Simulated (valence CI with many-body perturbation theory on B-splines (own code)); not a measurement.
E1 transitions of Mt²⁸⁺

Calculated by configuration interaction combined with many-body perturbation theory (CI+MBPT): three valence electrons over a frozen Dirac-Fock core [Xe] 4f14 5d10, radial functions for each j: 8 s, 8 p, 9 d, 9 f, 6 g, 3 h, 2 i, with the one-electron correlation potential Σ1, the two-electron term Σ2, the three-electron term Σ3, Breit, model QED; selected CI, second order for the rest, scaled by the run's own slope (own B-spline code, finite nucleus).

The last digits are not significant, and no measured levels were compared; by estimate large intervals hold to a few tenths of a per cent, small ones and those within an open d or f shell to about a per cent. Core correlation moves these levels by up to 13000 cm⁻¹, and in measured spectra 5 to 20 % of such shifts remained as error; rates that hang on mixing are uncertain with them. The start configuration was taken from a lighter ion of the sequence.

Lines 1 to 50 of 216 in falling wavelength, among levels below 205840 cm⁻¹, chosen from the strongest by gf and those to the six lowest levels. Wavelengths and rates use the calculated energies. Electric multipoles are in the length gauge, E1 and E2 with the static RPA response of the core. Weak lines are less certain than strong ones. Lines between different terms over intervals too small for the method are left out, as are lines whose strength nearly cancels. Where a level lies close to another of its J and parity, the split of strength between their lines is uncertain. The highest levels of a list are the least certain.

Levels are named by their leading jj configuration (3d3/2^4 stands for four electrons in 3d with j = 3/2), which in mixed levels can hold well under half, so a name can repeat and another be missing. Letters in brackets count levels of one name in rising energy.

| λ vac (nm) | Upper | Lower | A (s⁻¹) | S (a.u.) |
| --- | --- | --- | --- | --- |
| 1796 | (5f5/2 5f7/2^2) J=7/2 [c] | (5f7/2^2 6s) J=9/2 | 1.52e+01 | 3.48e-04 |
| 1461 | (5f5/2^2 5f7/2) J=9/2 [a] | (5f5/2^2 6s) J=9/2 | 1.53e+00 | 2.36e-05 |
| 1364 | (5f5/2^2 6s) J=9/2 | (5f5/2^2 5f7/2) J=11/2 [a] | 4.00e-01 | 5.02e-06 |
| 1357 | (5f7/2^2 6s) J=3/2 | (5f7/2^3) J=3/2 | 1.35e+02 | 6.66e-04 |
| 1291 | (5f5/2^2 6s) J=7/2 | (5f5/2^3) J=5/2 | 1.13e-01 | 9.57e-07 |
| 1181 | (5f5/2 5f7/2^2) J=13/2 [b] | (5f5/2 5f7/2 6s) J=11/2 [b] | 6.93e+01 | 7.90e-04 |
| 968.6 | (5f7/2^2 6s) J=7/2 | (5f5/2 5f7/2^2) J=9/2 [c] | 4.24e+02 | 1.52e-03 |
| 874.8 | (5f5/2 5f7/2 6s) J=11/2 [a] | (5f5/2^2 5f7/2) J=11/2 [b] | 5.27e+01 | 2.09e-04 |
| 753.5 | (5f7/2 6s^2) J=7/2 | (5f7/2^2 6s) J=9/2 | 1.40e+02 | 2.37e-04 |
| 691.8 | (5f5/2 5f7/2 6s) J=9/2 [a] | (5f5/2^2 5f7/2) J=11/2 [b] | 3.15e+02 | 5.16e-04 |
| 679.2 | (5f7/2^3) J=11/2 | (5f7/2^2 6s) J=11/2 | 2.10e+02 | 3.90e-04 |
| 660.6 | (5f5/2 5f7/2^2) J=3/2 [b] | (5f5/2 5f7/2 6s) J=5/2 [b] | 1.93e+02 | 1.10e-04 |
| 633.0 | (5f5/2^2 5f7/2) J=9/2 [a] | (5f5/2^2 6s) J=7/2 | 2.51e+01 | 3.14e-05 |
| 605.1 | (5f5/2^2 5f7/2) J=7/2 [c] | (5f5/2 5f7/2 6s) J=9/2 [b] | 1.57e+02 | 1.37e-04 |
| 572.9 | (5f5/2 5f7/2 6s) J=9/2 [b] | (5f5/2^2 5f7/2) J=9/2 [b] | 1.92e+02 | 1.78e-04 |
| 571.2 | (5f5/2 5f7/2 6s) J=3/2 [b] | (5f5/2 5f7/2^2) J=3/2 [a] | 4.04e+02 | 1.49e-04 |
| 547.4 | (5f7/2^2 6s) J=5/2 | (5f5/2 5f7/2^2) J=7/2 [c] | 4.01e+02 | 1.95e-04 |
| 537.6 | (5f5/2 5f7/2 6s) J=7/2 [a] | (5f5/2^2 5f7/2) J=5/2 [b] | 3.17e+02 | 1.94e-04 |
| 479.4 | (5f7/2^3) J=5/2 | (5f7/2^2 6s) J=7/2 | 5.51e+02 | 1.80e-04 |
| 452.4 | (5f5/2 5f7/2^2) J=9/2 [b] | (5f5/2 5f7/2 6s) J=9/2 [b] | 4.10e+02 | 1.87e-04 |
| 440.5 | (5f5/2^2 5f7/2) J=3/2 [b] | (5f5/2^2 6s) J=5/2 | 9.05e+02 | 1.53e-04 |
| 430.3 | (5f5/2^2 6s) J=3/2 | (5f5/2^3) J=5/2 | 1.80e+03 | 2.83e-04 |
| 425.8 | (5f7/2^2 6s) J=13/2 | (5f5/2 5f7/2^2) J=13/2 [b] | 1.64e+03 | 8.75e-04 |
| 416.9 | (5f5/2^2 5f7/2) J=5/2 [a] | (5f5/2^2 6s) J=7/2 | 1.36e+01 | 2.92e-06 |
| 409.1 | (5f5/2 5f7/2 6s) J=9/2 [b] | (5f5/2^2 5f7/2) J=11/2 [b] | 8.84e+02 | 2.99e-04 |
| 403.3 | (5f7/2^3) J=11/2 | (5f7/2^2 6s) J=13/2 | 6.21e+02 | 2.41e-04 |
| 392.5 | (5f7/2^3) J=11/2 | (5f7/2^2 6s) J=9/2 | 1.96e+02 | 7.02e-05 |
| 380.7 | (5f5/2^2 5f7/2) J=7/2 [a] | (5f5/2^2 6s) J=7/2 | 2.87e+01 | 6.26e-06 |
| 380.6 | (5f5/2 5f7/2 6s) J=3/2 [b] | (5f5/2 6s^2) J=5/2 | 6.65e+02 | 7.24e-05 |
| 371.4 | (5f5/2 5f7/2 6s) J=1/2 | (5f5/2 5f7/2^2) J=3/2 [a] | 8.34e+03 | 4.22e-04 |
| 368.2 | (5f5/2^2 5f7/2) J=7/2 [b] | (5f5/2^2 6s) J=9/2 | 5.55e+01 | 1.09e-05 |
| 368.0 | (5f5/2 5f7/2^2) J=11/2 [b] | (5f5/2 5f7/2 6s) J=9/2 [b] | 1.06e+03 | 3.12e-04 |
| 338.8 | (5f5/2 5f7/2 6s) J=11/2 [b] | (5f5/2 5f7/2^2) J=13/2 [a] | 9.40e+02 | 2.17e-04 |
| 333.3 | (5f5/2^2 6s) J=5/2 | (5f5/2^3) J=5/2 | 4.74e+02 | 5.20e-05 |
| 322.9 | (5f5/2 5f7/2 6s) J=7/2 [b] | (5f5/2^2 5f7/2) J=5/2 [b] | 1.48e+03 | 1.97e-04 |
| 316.8 | (5f5/2 5f7/2^2) J=7/2 [b] | (5f5/2 5f7/2 6s) J=5/2 [b] | 6.70e+02 | 8.41e-05 |
| 316.2 | (5f5/2 5f7/2^2) J=9/2 [c] | (5f5/2 5f7/2 6s) J=11/2 [b] | 7.50e+02 | 1.17e-04 |
| 305.1 | (5f5/2 5f7/2^2) J=3/2 [b] | (5f5/2 5f7/2 6s) J=5/2 [a] | 2.22e+03 | 1.24e-04 |
| 298.0 | (5f7/2^2 6s) J=11/2 | (5f5/2 5f7/2^2) J=13/2 [b] | 7.70e+03 | 1.21e-03 |
| 294.0 | (5f5/2 5f7/2 6s) J=11/2 [a] | (5f5/2^2 5f7/2) J=13/2 | 3.27e+02 | 4.92e-05 |
| 276.9 | (5f5/2^2 5f7/2) J=7/2 [b] | (5f5/2^2 6s) J=7/2 | 5.04e+00 | 4.22e-07 |
| 276.1 | (5f7/2^2 6s) J=5/2 | (5f5/2 5f7/2^2) J=5/2 [b] | 2.72e+03 | 1.70e-04 |
| 271.3 | (5f5/2 5f7/2 6s) J=7/2 [a] | (5f5/2^2 5f7/2) J=7/2 [a] | 1.83e+03 | 1.44e-04 |
| 269.6 | (5f7/2^2 6s) J=9/2 | (5f5/2^2 5f7/2) J=7/2 [c] | 8.34e+02 | 8.07e-05 |
| 269.0 | (5f5/2 5f7/2^2) J=11/2 [b] | (5f5/2 5f7/2 6s) J=9/2 [a] | 1.80e+03 | 2.07e-04 |
| 268.8 | (5f7/2^2 6s) J=11/2 | (5f5/2 5f7/2^2) J=11/2 [b] | 6.98e+02 | 8.03e-05 |
| 267.0 | (5f5/2^2 5f7/2) J=11/2 [b] | (5f5/2^2 6s) J=9/2 | 6.93e+02 | 7.81e-05 |
| 266.4 | (5f5/2 5f7/2^2) J=1/2 | (5f5/2^2 6s) J=1/2 | 1.07e+04 | 2.00e-04 |
| 262.4 | (5f5/2 5f7/2 6s) J=13/2 | (5f5/2^2 5f7/2) J=11/2 [b] | 9.93e+03 | 1.24e-03 |
| 257.5 | (5f5/2^2 6s) J=3/2 | (5f5/2^3) J=3/2 | 8.30e+03 | 2.80e-04 |

The calculation behind this took 2.5 min of wall time on one thread of Intel Xeon at 2.3 GHz. The host was shared with other jobs, which can slow a run.
